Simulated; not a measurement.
Isolated molecules relaxed with PBE0-D4/def2-TZVP; ΔE leaves out vibrations. CBS: MP2 limit from def2 TZ/QZ plus the TZ coupled-cluster correction, frozen cores. This one scheme is used for every species. DFT in def2-TZVPP. One conformer a species, not always the lowest.

`C=C(F)[SiH3]` + `[NH2][AlH2]` → `C=C(F)[NH][AlH2]` + SiH₄  (substitution at a C–Si bond)

```csv
level,ΔE (kJ/mol)
r2SCAN-D4,5.2
B2PLYP,11.1
MP2/def2-TZVPP,11.1
SCS-MP2/def2-QZVPP,16.2
```

What does CCSD(T)/CBS give? (Estimate.)

Computed: +18.3 kJ/mol. The listed levels differ from it by -13.1, -7.2, -7.2, -2.1 kJ/mol.

Largest T1 diagnostic among the species: 0.013.

In def2-TZVPP, CCSD(T) changes the Hartree–Fock value by +6.9 kJ/mol (the triples alone add +0.2 kJ/mol) and MP2 changes it by +6.0 kJ/mol.

CCSD(T)/CBS has its own doubt, a few kJ/mol and more with outer-core shells, so smaller differences from it don't rank the levels.

Wall times of runs on species here: PBE0-D4/def2-TZVP vibrational analysis (3 runs), 9 to 94 s each. They ran on 2 threads of Arm Neoverse V2 (where recorded). Some shared hosts; development build.
